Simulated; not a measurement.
W(NH)2(OMe)2 (C₂H₈N₂O₂W), 15 atoms. Hardware: 4 threads of Arm Neoverse V1 on a shared host.

In the def2 sets W takes a core potential; there is no spin–orbit coupling. Correlated methods freeze 6 core orbitals; core or outer-core shells of W are correlated, in sets that lack core-valence functions.

Task: How many basis functions does each of these runs have, and roughly what does it cost? PBE-D4/def2-SVP, charge 0 singlet, energy, from earlier orbitals; MP2/def2-TZVP, charge 0 singlet, energy, from earlier orbitals; ωB97M-V/def2-TZVP, charge 0 singlet, energy, from earlier orbitals; r2SCAN-D4/def2-SVP, charge 0 singlet, relaxation, 8 steps; CCSD(T)/def2-SVP, charge 0 singlet, energy, from earlier orbitals; PBE0-D4/def2-SVP, charge 0 singlet, energy, from earlier orbitals; CAM-B3LYP-D4/def2-TZVP, charge 0 singlet, energy, from earlier orbitals; PBE-D4/def2-TZVP, charge 0 singlet, energy and forces, from earlier orbitals; PBE0-D4/def2-TZVP, charge 0 singlet, energy, from earlier orbitals; B3LYP-D4/def2-TZVP, charge 0 singlet, energy, from earlier orbitals; r2SCAN-D4/def2-TZVP, charge 0 singlet, energy, from earlier orbitals.

Result: Other jobs shared the machine, so times can vary by a factor of up to 3. A dash marks memory too small to be measured apart from the calling script's.

```csv
run,functions,fitting or Cholesky vectors,wall time,peak host memory (GiB)
"PBE-D4/def2-SVP, charge 0 singlet, energy, from earlier orbitals",156,1717,2 s,–
"PBE0-D4/def2-SVP, charge 0 singlet, energy, from earlier orbitals",156,1757,2.8 s,–
"PBE-D4/def2-TZVP, charge 0 singlet, energy and forces, from earlier orbitals",274,1648,4.2 s,–
"B3LYP-D4/def2-TZVP, charge 0 singlet, energy, from earlier orbitals",274,1717,5.5 s,0.84
"MP2/def2-TZVP, charge 0 singlet, energy, from earlier orbitals",274,1972,6 s,0.79
"CAM-B3LYP-D4/def2-TZVP, charge 0 singlet, energy, from earlier orbitals",274,1704,6.5 s,0.97
"r2SCAN-D4/def2-TZVP, charge 0 singlet, energy, from earlier orbitals",274,1648,7 s,–
"PBE0-D4/def2-TZVP, charge 0 singlet, energy, from earlier orbitals",274,1724,7 s,0.85
"ωB97M-V/def2-TZVP, charge 0 singlet, energy, from earlier orbitals",274,1692,17 s,1.1
"r2SCAN-D4/def2-SVP, charge 0 singlet, relaxation, 8 steps",156,1717,26 s,–
"CCSD(T)/def2-SVP, charge 0 singlet, energy, from earlier orbitals",156,1567,84 s,1.9
```
